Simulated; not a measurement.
Geometry (Å), basis def2-TZVPD:
```xyz
4

C     -0.01203     0.01428    -0.50050
N      0.01769    -0.02100     0.73622
H      0.86543     0.31503    -1.08858
H     -0.91710    -0.25369    -1.06198
```

Output of a run of the program:

```
Functional definition: revPBE
integrals: 0.01 GiB planned
455 factors; their error is unknown
mean field: 0.21 GiB planned
mean field evaluation 1: about -2553.7858 eV, gradient 2.9e1 eV
mean field evaluation 2: about -2549.7985 eV, gradient 4.0e1 eV
mean field evaluation 4: about -2557.7035 eV, gradient 3.8e0 eV
mean field evaluation 8: about -2557.7533 eV, gradient 7.3e-2 eV
mean field evaluation 16: about -2557.7534 eV, gradient 2.9e-5 eV
mean field -2557.75337752 eV, -93.9957029163 hartree, gradient 2.9e-5 eV, S^2 0.757350; 0 other end points of the search recorded, 0 dependent functions left out
the calculation of the forces begins
reference -2557.75342021 eV, -93.9957044852 hartree; 8, 7 occupied and 84, 85 virtual orbitals, 455 factors
Total energy: -2557.75342021 eV, -93.9957044852 hartree
Atom 0 at    -0.012025     0.014276    -0.500497 Å, force    -0.011452     0.013596    -0.476661 eV/Å
Atom 1 at     0.017689    -0.021000     0.736221 Å, force     0.022311    -0.026487     0.928615 eV/Å
Atom 2 at     0.865426     0.315031    -1.088584 Å, force     0.264514     0.092572    -0.230006 eV/Å
Atom 3 at    -0.917096    -0.253690    -1.061978 Å, force    -0.275373    -0.079681    -0.221948 eV/Å
Dipole moment:    -0.012175     0.014454    -0.506746 e Å
```

Task: Write an input that produces this run.

Result: One answer among several that fit: 
Input:
```yaml
crystal:
  periodic: [false, false, false]
  atoms:
    - {symbol: C, position_ang: [-0.01202512, 0.01427588, -0.50049704]}
    - {symbol: N, position_ang: [0.01768870, -0.02099952, 0.73622056]}
    - {symbol: H, position_ang: [0.86542630, 0.31503146, -1.08858367]}
    - {symbol: H, position_ang: [-0.91709646, -0.25369010, -1.06197802]}
basis:
  gaussian:
    orbitals: def2-TZVPD
hamiltonian:
  xc: {name: revPBE}
magnetization: {spin_polarized: true, initial_magnetization: 1}
output: {forces: true}
```
